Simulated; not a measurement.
`C[O][Ti]([NH2])([O]C)[O]C` and `C[O][Ti]([O]C)([O]C)[O]C` differ in one atom or group.

PBE0-D4/def2-TZVP geometries, multiplicity 1. Each molecule was computed in one conformer, which needn't be the lowest.

Scalar relativity is left out up to krypton.

```tsv
property	`C[O][Ti]([NH2])([O]C)[O]C`
LUMO energy (PBE/def2-TZVPP) / eV	-1.64
HOMO–LUMO gap (PBE/def2-TZVPP) / eV	3.99
LUMO energy (B3LYP/def2-TZVPP) / eV	-0.95
HOMO–LUMO gap (ωB97M-V/def2-TZVPP) / eV	10.67
size of the dipole moment (ωB97M-V/def2-TZVPP) / D	0.87
HOMO energy (PBE0/def2-TZVPP) / eV	-7.04
```

Question: Give the same properties after the change, and the shifts. (Best estimate.)

Answer: the program gave:
| property | `C[O][Ti]([O]C)([O]C)[O]C` | shift |
| --- | --- | --- |
| LUMO energy (PBE/def2-TZVPP) / eV | -1.64 | 0.00 |
| HOMO–LUMO gap (PBE/def2-TZVPP) / eV | 4.43 | 0.44 |
| LUMO energy (B3LYP/def2-TZVPP) / eV | -0.95 | 0.00 |
| HOMO–LUMO gap (ωB97M-V/def2-TZVPP) / eV | 11.33 | 0.66 |
| size of the dipole moment (ωB97M-V/def2-TZVPP) / D | 0.00 | -0.87 |
| HOMO energy (PBE0/def2-TZVPP) / eV | -7.61 | -0.57 |

Positive LUMOs are unbound, so they and the gaps depend on the basis.

B3LYP here is the variant with VWN-RPA as its local correlation; programs differ in this.

Wall times of runs on species here (19 to 21 atoms): PBE0-D4/def2-TZVPP single point (2 runs), 2.5 to 6 s each; PBE0-D4/def2-TZVP relaxation (2 runs), 30 to 65 s each. They ran on one NVIDIA H100 GPU, with 4 threads of AMD EPYC 7R13. The hosts and some GPUs were shared with other jobs. The program was a development build.
